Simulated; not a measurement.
Pa10+, configuration [Hg] 6p1. Method: scalar-relativistic Kohn-Sham, r2SCAN, spin-polarised, spherical densities, finite nucleus; open shells are filled with parallel spins first (spin-orbit coupling, left out, can overturn this in heavy ions); meta-GGA in the generalised Kohn-Sham scheme; Fermi nuclear charge, rms radius 5.6995 fm; computed with a radial shooting solver on a logarithmic mesh with Libxc functionals.

Normalised radial functions P(r) = r R(r), r in bohr:

r           6s up  6p down
0.002015   0.1081   0.0079
0.003104   0.1306   0.0157
0.004781   0.1442   0.0304
0.007364   0.1341   0.0569
0.01134    0.0794   0.1002
0.01747   -0.0327   0.1580
0.02691   -0.1694   0.2025
0.04146   -0.2083   0.1624
0.06335   -0.0115  -0.0290
0.09758    0.2833  -0.2629
0.1503     0.1193  -0.1386
0.2315    -0.3979   0.3314
0.3566    -0.0422   0.1736
0.5493     0.6220  -0.5412
0.8461    -0.2115  -0.1199
1.303     -1.0593   0.9121
2.007     -0.5204   0.6952
3.092     -0.0498   0.1086
4.763     -0.0005   0.0024

6s up: eigenvalue -168.65 eV, 5 radial nodes at r = 0.0157, 0.0643, 0.165, 0.364, 0.789 bohr, <r> = 1.37 bohr, 90 % of the charge inside 1.91 bohr. 6p down (empty): eigenvalue -135.42 eV, 4 radial nodes at r = 0.0603, 0.171, 0.394, 0.885 bohr, <r> = 1.55 bohr, 90 % of the charge inside 2.16 bohr.

The calculation behind this took 0.35 s (wall time) on one thread (processor not recorded).
